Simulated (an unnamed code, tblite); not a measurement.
Spin states of W(CNMe)(CO)5 (C₇H₃NO₅W), formally d⁶, each relaxed with r2SCAN-D4/def2-SVP in the unnamed code. Electronic energies in the gas phase.

In the def2 sets W takes a core potential; there is no spin–orbit coupling. The xTB rows come from tblite. B3LYP takes the VWN-RPA correlation. Correlated methods freeze 13 core orbitals; core or outer-core shells of W are correlated, in sets that lack core-valence functions. The rows differ in basis, and correlated rows in double-zeta sets carry the largest basis error.

Singlet geometry (Cs within 0.1 Å):

```tsv
atom	x (Å)	y (Å)	z (Å)
W1	0.656	-0.993	-0.045
C2	-0.515	0.781	0.035
N3	-1.164	1.763	0.079
C4	-1.938	2.935	0.132
H5	-1.512	3.641	0.862
H6	-2.970	2.696	0.432
H7	-1.962	3.421	-0.857
C8	1.785	-2.706	-0.121
O9	2.420	-3.668	-0.164
C10	0.275	-1.323	1.962
O11	0.063	-1.508	3.079
C12	1.028	-0.648	-2.050
O13	1.235	-0.456	-3.166
C14	2.337	0.104	0.456
O15	3.273	0.714	0.734
C16	-1.035	-2.075	-0.544
O17	-1.976	-2.678	-0.822
```

Triplet geometry (Cs within 0.1 Å):

```xyz
17

W    -0.5293    1.0786   -0.3006
C     0.0837   -0.8747    0.3347
N     0.4741   -1.9319    0.6628
C     0.9200   -3.2050    1.0639
H     1.7236   -3.1065    1.8094
H     1.3004   -3.7633    0.1951
H     0.0852   -3.7662    1.5111
C    -0.2444    2.9426   -1.1352
O     0.0412    3.9532   -1.6223
C     1.6715    1.1606   -0.9137
O     2.5382    1.7713   -1.3911
C    -2.4416    0.6973    0.3615
O    -3.5667    0.7139    0.6490
C    -0.0294    1.8382    1.5480
O     0.2535    2.2594    2.5829
C    -1.0077    0.3281   -2.1585
O    -1.2723   -0.0957   -3.1971
```

Only these spin states were relaxed. A quintet, which d6 allows, wasn't run and may lie lower.

Second-order perturbation terms are unreliable where d shells bring near-degenerate states, and here MP2/def2-SVP lies more than 0.4 eV from the median of the functionals without such a term.

| level | triplet − singlet (kcal/mol) | lowest of these | remarks |
| --- | --- | --- | --- |
| GFN1-xTB | 75.2 | singlet | – |
| GFN2-xTB | 61.6 | singlet | – |
| HF/def2-SVP | 60.6 | singlet | test for broken spin undecided (singlet) |
| PBE-D4/def2-TZVP | 66.5 | singlet | – |
| r2SCAN-D4/def2-TZVP | 65.9 | singlet | – |
| r2SCANh-D4/def2-TZVP | 66.2 | singlet | – |
| B3LYP-D4/def2-TZVP | 66.7 | singlet | – |
| PBE0-D4/def2-TZVP | 67.8 | singlet | – |
| MP2/def2-SVP | 91.5 | singlet | test for broken spin undecided (singlet) |

```tsv
state	donor atoms	mean metal–ligand distance (Å)	range (Å)	Mulliken spin on the metal (PBE0)
singlet	6	2.076	2.05–2.13	0
triplet	6	2.112	2.06–2.29	0.93
```

⟨S²⟩ at PBE0-D4/def2-TZVP: singlet 0.00 (pure 0.00), triplet 2.01 (pure 2.00).

Change of the triplet − singlet gap on mixing in exact exchange, in kcal/mol: PBE to PBE0 (25 % exact exchange) 1.3; r2SCAN to r2SCANh (10 % exact exchange) 0.3.

The xTB methods have no spin-polarisation term.

Cost: timed runs behind this (inputs of 17 atoms), wall time on Arm Neoverse V2. Of these: MP2/def2-SVP single point in the unnamed code (2 runs), 8 to 20 s each on 4 threads; r2SCAN-D4/def2-TZVP single point in the unnamed code (2 runs), 23 to 48 s each on 4 threads; B3LYP-D4/def2-TZVP single point in the unnamed code (2 runs), 26 to 46 s each on 4 threads; r2SCANh-D4/def2-TZVP single point in the unnamed code (2 runs), 36 to 67 s each on 4 threads; r2SCAN-D4/def2-SVP relaxation in the unnamed code (2 runs), 53 s to 5.3 min each on 4 threads. The times give a sense of scale, and aren't a controlled comparison. The hosts were shared, and the unnamed code was a development build.
